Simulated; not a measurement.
Saddle point of C3H9Cl4FSiSn, closed shell (SnCl₄ ([Cl][Sn]([Cl])([Cl])[Cl]) + C₃H₉FSi (C[Si](C)(C)F) → SnCl₃F ([F][Sn]([Cl])([Cl])[Cl]) + C₃H₉ClSi (C[Si](C)(C)Cl); bonds formed: Si1–Cl7, F2–Sn6; bonds broken: Si1–F2, Sn6–Cl7), PBE0-D4/def2-TZVP structure:

```json
{"atom": "Si1", "x (Å)": "-0.2362", "y (Å)": "-0.3574", "z (Å)": "-0.4883"}
{"atom": "F2", "x (Å)": "1.2554", "y (Å)": "0.5318", "z (Å)": "0.5539"}
{"atom": "C3", "x (Å)": "0.5855", "y (Å)": "-1.9485", "z (Å)": "0.0067"}
{"atom": "C4", "x (Å)": "0.3623", "y (Å)": "0.6779", "z (Å)": "-1.9102"}
{"atom": "C5", "x (Å)": "-1.9998", "y (Å)": "-0.8345", "z (Å)": "-0.9369"}
{"atom": "Sn6", "x (Å)": "0.8827", "y (Å)": "1.6655", "z (Å)": "2.2408"}
{"atom": "Cl7", "x (Å)": "-1.2500", "y (Å)": "0.8767", "z (Å)": "1.3285"}
{"atom": "Cl8", "x (Å)": "-0.2269", "y (Å)": "2.7822", "z (Å)": "3.9542"}
{"atom": "Cl9", "x (Å)": "1.9294", "y (Å)": "3.4253", "z (Å)": "1.1991"}
{"atom": "Cl10", "x (Å)": "2.1282", "y (Å)": "0.1582", "z (Å)": "3.4477"}
{"atom": "H11", "x (Å)": "0.3544", "y (Å)": "-2.1738", "z (Å)": "1.0522"}
{"atom": "H12", "x (Å)": "0.1996", "y (Å)": "-2.7709", "z (Å)": "-0.6008"}
{"atom": "H13", "x (Å)": "1.6700", "y (Å)": "-1.8943", "z (Å)": "-0.0872"}
{"atom": "H14", "x (Å)": "-0.0599", "y (Å)": "0.3037", "z (Å)": "-2.8459"}
{"atom": "H15", "x (Å)": "1.4496", "y (Å)": "0.6941", "z (Å)": "-1.9740"}
{"atom": "H16", "x (Å)": "0.0220", "y (Å)": "1.7096", "z (Å)": "-1.7844"}
{"atom": "H17", "x (Å)": "-2.4964", "y (Å)": "-1.4002", "z (Å)": "-0.1453"}
{"atom": "H18", "x (Å)": "-2.6195", "y (Å)": "0.0300", "z (Å)": "-1.1854"}
{"atom": "H19", "x (Å)": "-1.9503", "y (Å)": "-1.4757", "z (Å)": "-1.8246"}
```

Energies are electronic, without zero-point energy. Barriers and step energies count from the start structure reached by relaxing down the imaginary mode; all methods use the PBE0-D4 structures, on which another method's saddle can fall below an end. Program: an electronic-structure code. Basis: def2-TZVPP, with def2-QZVPP for the basis limit. Cores are frozen in the correlated methods. Filled d shells of the heavier atoms are correlated. Core potentials replace the inner electrons of the atoms past krypton. The def2 sets are not built for correlating such inner shells, so the correlated values are less sure here. B3LYP uses VWN-RPA correlation. Extrapolation: Hartree–Fock as exp(−7.88 √X), correlation as X^−2.97.

| method | barrier (kcal/mol) | step energy (kcal/mol) |
| --- | --- | --- |
| SPW92 | 24.53 | 16.14 |
| PBE-D4 | 30.15 | 14.97 |
| BLYP-D4 | 33.30 | 16.15 |
| r2SCAN-D4 | 31.70 | 16.73 |
| B97M-V | 33.20 | 16.56 |
| PBE0-D4 | ? | 16.62 |
| B3LYP-D4 | 35.64 | 17.57 |
| r2SCAN0-D4 | 34.16 | 17.90 |
| BHLYP-D4 | 38.45 | 19.20 |
| CAM-B3LYP-D4 | ? | 18.10 |
| wB97X-V | 34.35 | 16.49 |
| wB97M-V | 32.60 | 16.96 |
| B2PLYP | 36.87 | 17.97 |
| PBE-QIDH | 34.87 | 17.52 |
| RPA on PBE | ? | 17.66 |
| HF | 49.19 | 21.39 |
| MP2 | 34.73 | 17.39 |
| CCSD | 38.48 | 18.59 |
| CCSD(T) | 35.78 | 17.77 |

Fill in the withheld barriers. (To be estimated.)

Computed: PBE0-D4 33.24; CAM-B3LYP-D4 36.30; RPA on PBE 35.41 kcal/mol. Each is the energy of the saddle less that of the start structure, by the same method.

For comparison, the barrier by CCSD(T) at an estimated basis limit (MP2 extrapolated from triple and quadruple zeta, plus CCSD(T) − MP2 in triple zeta) is 33.06 kcal/mol.

No T1 diagnostic of these runs exceeds 0.012.

Ligand swaps between two centres remove the fluorinated layer in thermal atomic layer etching, and scramble precursors in the gas phase.

Labels in which every atom is bracketed show which atoms are joined, not bond orders.

For scale, one of the runs: CCSD(T)/def2-TZVPP, 510 basis functions, launched by `dft run in.yaml --threads 11 --pin off --events-out ev --progress --plain --max-ram 120832MiB --backend cuda --devices 0, --max-vram 75GiB`. The run took 52 s on 11 CPU threads of an AMD EPYC 7R13 and one NVIDIA H100 (shared host), with 1.4 GiB of host memory at its peak.
